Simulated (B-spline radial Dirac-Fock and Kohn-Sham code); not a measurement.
# Ra⁴⁺: L3-M23M23 lines in intermediate coupling

System: radium as Ra⁴⁺, [Xe] 4f14 5d10 6s2 6p4.

Level of theory: multi-electron Dirac-Fock with separately optimised hole states, Breit and Lamb-shift corrections added in first order; a radial atomic solver. The two-hole levels come from diagonalising the Coulomb interaction among the jj configurations; intensities are independent-particle Coulomb rates. Kinetic energies are from the vacuum level. The model has no electron correlation. Open outer shells are spectators and are not coupled to the holes.

```tsv
kinetic energy (eV)	J	leading jj holes (weight)	leading LS term (weight)	intensity (%)
6316.5	0	M2M2 (1.00)	³P0 (0.65)	0.0
7025.5	2	M2M3 (1.00)	¹D2 (0.68)	32.4
7037.3	1	M2M3 (1.00)	³P1 (1.00)	14.2
7711.5	0	M3M3 (1.00)	¹S0 (0.65)	12.6
7734.8	2	M3M3 (1.00)	³P2 (0.68)	40.8
```

The strongest line, by its leading LS label ³P2, lies at 7734.8 eV. The mean weight of the leading component is 1.00 in jj and 0.73 in LS coupling, so jj labels describe these levels better.

Run: 79 s of CPU time on 1 thread of Intel(R) Xeon(R) Platinum 8375C CPU @ 2.90GHz (shared host), peak memory 0.65 GiB.

Values without a named source are computed, but for edge energies of neutral atoms, which are taken from tables.
